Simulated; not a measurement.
The numbers below are computed, except where a source is named.
The neptunium ion Np69+, 24 electrons, occupied as [Ar] 3d6 (the NIST ground configuration).

Code: a radial shooting solver on a logarithmic mesh with Libxc functionals. Model: scalar-relativistic Kohn-Sham, BLYP, spin-polarised, spherical densities, finite nucleus; open shells are filled with parallel spins first (spin-orbit coupling, left out, can overturn this in heavy ions); Fermi nuclear charge, rms radius 5.7436 fm.

Energy parts (hartree):
total: -23782.8836
kinetic: 28819.4801
electron-nucleus: -55249.1620
Hartree: 2936.5261
exchange-correlation: -289.7278

Orbitals (lengths in bohr, moments of r in powers of bohr):
| orbital | occ. | eigenvalue (hartree) | <1/r> |
|---|---|---|---|
| 1s up | 1 | -4562.858 | 125.0 |
| 1s down | 1 | -4562.846 | 125.0 |
| 2s up | 1 | -1005.845 | 29.59 |
| 2s down | 1 | -1004.994 | 29.62 |
| 2p up | 3 | -865.1706 | 24.59 |
| 2p down | 3 | -864.4361 | 24.61 |
| 3s up | 1 | -376.6837 | 11.34 |
| 3s down | 1 | -375.6018 | 11.31 |
| 3p up | 3 | -336.8271 | 9.937 |
| 3p down | 3 | -335.7784 | 9.916 |
| 3d up | 5 | -306.4101 | 9.210 |
| 3d down | 1 | -305.1030 | 9.197 |

The highest occupied level is 3d down at -8302.3 eV. The electron density at the nucleus is 7.418e+06 e/bohr^3 (large components only). For comparison, the ionisation energy in NIST's Atomic Spectra Database is 8310 eV (theoretical). In exact Kohn-Sham theory the highest level is minus the ionisation energy; the functional's error, spin-orbit coupling or QED terms that a run lacks, the filling of open shells and the uncertainty of a tabulated value can all part the two. The spin density at the nucleus is -288.4 e/bohr^3 (1s -42.4, 2s -729.0, 3s 483.0). Summed over all electrons, <r^2> = 0.3309 bohr^2, which gives a Langevin (diamagnetic) susceptibility term of -0.262 x 10^-6 cm^3/mol. The density falls to 0.001 e/bohr^3 at r = 0.49 bohr. Spin moment in Bohr magnetons: 4.

Time and hardware: the run behind this took 0.14 s of wall time on one thread (processor not recorded).
